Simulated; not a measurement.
Values are calculated unless marked as measured or tabulated.
All-electron atom: Th37+ in [Kr] 4d10 4f7. Code: a radial shooting solver on a logarithmic mesh with Libxc functionals. Model: scalar-relativistic Kohn-Sham, PBEsol, spin-polarised, spherical densities, finite nucleus; open shells are filled with parallel spins first (spin-orbit coupling, left out, can overturn this in heavy ions); Fermi nuclear charge, rms radius 5.7848 fm.

Normalised radial functions P(r) = r R(r), r in bohr:

r           4p up  4f down
0.001362   0.0173   0.0000
0.001759   0.0260   0.0000
0.002272   0.0391   0.0000
0.002935   0.0586   0.0000
0.003791   0.0872   0.0000
0.004936   0.1305   0.0000
0.006377   0.1904   0.0001
0.008237   0.2732   0.0002
0.01064    0.3826   0.0005
0.01374    0.5178   0.0012
0.01775    0.6680   0.0030
0.02293    0.8039   0.0073
0.02963    0.8712   0.0172
0.03827    0.7909   0.0393
0.04943    0.4844   0.0861
0.06386   -0.0666   0.1786
0.08249   -0.7336   0.3465
0.1066    -1.1960   0.6190
0.1376    -1.0540   1.0003
0.1778    -0.1504   1.4320
0.2297     1.1201   1.7732
0.2991     1.9689   1.8438
0.3863     1.8384   1.5476
0.499      1.0831   1.0023
0.6446     0.3922   0.4658
0.8327     0.0797   0.1403
1.076      0.0078   0.0238
1.389      0.0003   0.0019
1.795      0.0000   0.0001

4p up: eigenvalue -2228.7 eV, 2 radial nodes at r = 0.0622, 0.183 bohr, <r> = 0.340 bohr, 90 % of the charge inside 0.488 bohr. 4f down (empty): eigenvalue -1565.7 eV, 0 radial nodes, <r> = 0.327 bohr, 90 % of the charge inside 0.494 bohr.

Run time: the run behind this took 0.2 s on one thread (processor not recorded).
